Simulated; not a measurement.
Values are calculated unless marked as measured or tabulated.
Problem. These are the eigenvalues of the occupied orbitals of an atom or ion with whole-number occupations (hartree). Level of theory: scalar-relativistic Kohn-Sham, SCAN, spin-polarised, spherical densities, finite nucleus; meta-GGA in the generalised Kohn-Sham scheme; Fermi nuclear charge, rms radius of each element as measured or else 0.836 A^(1/3) + 0.57 fm (a radial shooting solver on a logarithmic mesh with Libxc functionals).

| orbital | eigenvalue |
|---|---|
| 1s up | -4519.326 |
| 1s down | -4518.934 |
| 2s up | -1044.410 |
| 2s down | -1044.145 |
| 2p up | -910.5110 |
| 2p down | -910.1006 |
| 3s up | -416.2969 |
| 3s down | -414.9219 |
| 3p up | -377.5702 |
| 3p down | -376.2160 |

Which element is it, and in what charge state? The configuration may be excited. Open shells, if any, are filled with parallel spins first.

Solution. Z = 92, uranium, charge +76: U76+ in [Ne] 3s2 3p4. The list shows which subshells hold electrons but not how many an open one holds; the 1s level, -4519.3 hartree, gives Z - s = 95.1 by -(Z - s)^2/2, which with screening and relativity narrows Z to a few neighbours, and the depths of the outer levels then fix element, charge and occupations together.

Run time: the calculation behind this took 0.17 s (wall time) on one thread (processor not recorded).
